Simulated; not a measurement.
The barium ion Ba+, 55 electrons, occupied as [Kr] 4d10 5p6 6s1 7s2 (not the ground configuration).

All-electron calculation, scalar-relativistic Kohn-Sham, PW91, spin-unpolarised, spherical densities, point nucleus. Program: a radial shooting solver on a logarithmic mesh with Libxc functionals.

Energy parts (eV):
| part | energy |
|---|---|
| total | -221317.67 |
| kinetic | 233644.77 |
| electron-nucleus | -534227.56 |
| Hartree | 84642.44 |
| exchange-correlation | -5377.32 |

Orbitals (lengths in bohr, moments of r in powers of bohr; r(max) is where P^2 peaks):
| orbital | occ. | eigenvalue (eV) | r(max) | <r> | <r^4> |
|---|---|---|---|---|---|
| 1s | 2 | -37290.24 | 0.01642 | 0.02558 | 2.073e-06 |
| 2s | 2 | -5915.636 | 0.09287 | 0.1097 | 0.0003466 |
| 2p | 6 | -5307.492 | 0.07462 | 0.09618 | 0.0002523 |
| 3s | 2 | -1268.678 | 0.2663 | 0.2920 | 0.01437 |
| 3p | 6 | -1073.730 | 0.2606 | 0.2899 | 0.01504 |
| 3d | 10 | -790.5429 | 0.2151 | 0.2666 | 0.01272 |
| 4s | 2 | -268.8212 | 0.6247 | 0.6732 | 0.3806 |
| 4p | 6 | -205.8598 | 0.6532 | 0.7143 | 0.5038 |
| 4d | 10 | -114.3437 | 0.6942 | 0.7959 | 0.8801 |
| 5p | 6 | -38.4886 | 1.611 | 1.785 | 18.81 |
| 6s | 1 | -13.8984 | 3.244 | 3.507 | 271.2 |
| 7s | 2 | -5.2809 | 6.916 | 7.056 | 4038 |

The highest occupied level is 7s at -5.281 eV. The density falls to 0.001 e/bohr^3 at r = 4.43 bohr.

The calculation behind this took 0.12 s of wall time on one thread (processor not recorded).
